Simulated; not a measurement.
`F[CH2][AlH][Br]` + `B[SiH2]F` → `[F][AlH][Br]` + `B[SiH2]CF`  (redistribution)

Program: an electronic-structure code. Geometries: PBE0-D4/def2-TZVP. ΔE: electronic, gas phase. CCSD(T)/CBS is the MP2 limit (def2-TZVPP, def2-QZVPP) plus CCSD(T) − MP2 in def2-TZVPP, frozen cores. DFT in def2-TZVPP. For Br outer-core shells are correlated without core-valence functions, which leaves a few kJ/mol of doubt a bond. Scalar relativity is left out up to krypton. One conformer a species, not always the lowest.

| level | ΔE (kJ/mol) | difference from CCSD(T)/CBS |
| --- | --- | --- |
| BLYP-D4 | -60.1 | 2.8 |
| PBE0-D4 | -61.2 | 1.7 |
| r2SCANh-D4 | -62.4 | 0.5 |
| r2SCAN0-D4 | -62.1 | 0.8 |
| r2SCANh | -62.3 | 0.6 |
| r2SCAN0 | -61.9 | 1.0 |
| CAM-B3LYP | -59.1 | 3.8 |
| MP2/def2-SVP | -77.4 | -14.5 |
| CCSD(T)/def2-SVP | -76.1 | -13.2 |
| HF/CBS(def2) | -55.1 | 7.8 |
| CCSD(T)/CBS | -62.9 | 0 |

(1) What do rigid-rotor, harmonic-oscillator terms from PBE0-D4/def2-TZVP frequencies (298.15 K, 1 bar) make of the CCSD(T)/CBS value? (Estimate.)

Largest T1 diagnostic among the species: 0.012.

## Answers

(1) Computed: ΔZPE = +1.1 kJ/mol, ΔH = -61.7 kJ/mol, ΔS = 3 J/(mol·K), ΔG = -62.7 kJ/mol.

In def2-TZVPP, CCSD(T) changes the Hartree–Fock value by −8.9 kJ/mol (the triples alone add −1.2 kJ/mol) and MP2 changes it by −10.4 kJ/mol. At CCSD(T), def2-SVP lies −13.2 kJ/mol from the extrapolated value and def2-TZVPP −0.6 kJ/mol.

CCSD(T)/CBS has its own doubt, a few kJ/mol and more with outer-core shells, so smaller differences from it don't rank the levels.

Wall-clock times of runs on species here (4 to 10 atoms): BLYP-D4/def2-TZVPP single point (4 runs), 0.45 to 2.4 s each; r2SCAN0-D4/def2-TZVPP single point (4 runs), 1.1 to 4.8 s each; MP2/def2-QZVPP single point (4 runs), 2.8 to 21 s each; PBE0-D4/def2-TZVP vibrational analysis (4 runs), 14 s to 1.9 min each. They ran on 2 threads of various Arm Neoverse and Intel Xeon processors (where recorded). Some hosts were shared with other jobs. The program was a development build.
